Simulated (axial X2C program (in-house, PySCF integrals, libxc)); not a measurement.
**Which molecule has these constants?**

All values come from calculations with an in-house all-electron X2C program for linear molecules (integrals from PySCF), spin-free (one-electron X2C) or two-component (2c: spin–orbit coupling with atomic mean-field Coulomb and Gaunt terms, which also bring small scalar terms), in Dyall basis sets with cores contracted in-house; open shells are unrestricted.

A two-component PBE0 calculation in a Dyall 3-zeta basis gave Re = 2.489 Å, ωe = 309.7 cm⁻¹, Ω = 1.

Task: Which molecule is it?
A. TiF⁺
B. TiAt⁺
C. TiBr⁺
D. TiI⁺
E. TiCl⁺

Result: D. The others have TiF⁺ 1.716 Å and 814.3 cm⁻¹ (Ω = 1); TiBr⁺ 2.278 Å and 371.6 cm⁻¹ (Ω = 1); TiAt⁺ 2.594 Å and 261.9 cm⁻¹ (Ω = 1); TiCl⁺ 2.136 Å and 485.5 cm⁻¹ (Ω = 1).

Each entry is the lowest single determinant of a limited PBE0 search at one distance. De goes to single-determinant-based atoms at the same level (for ions the charge split of lowest energy) and is withheld (n/a) where an atom does not fit its ground term or J level. Main or longest-lived isotopes. One determinant is a doubtful description, or other states lie close, for TiI⁺, TiF⁺, TiBr⁺, TiAt⁺, TiCl⁺; these need not be ground states, and all values refer to the states named. Some open-shell Ω = 0 determinants are out of reach, so the Ω given for TiF⁺ need not be the lowest component. With several unpaired electrons the Ω given is that of one determinant, not necessarily of the lowest component. The functionals have no current term, which raises determinants with orbital currents.

Time and hardware: 5 timed runs behind this (inputs of 2 atoms) took 5.8 to 18 s of wall time each (median 12 s), on one thread of Arm Neoverse V1 or Intel Xeon at 2.3 GHz (where recorded). Some hosts were shared with other jobs, which can slow a run.
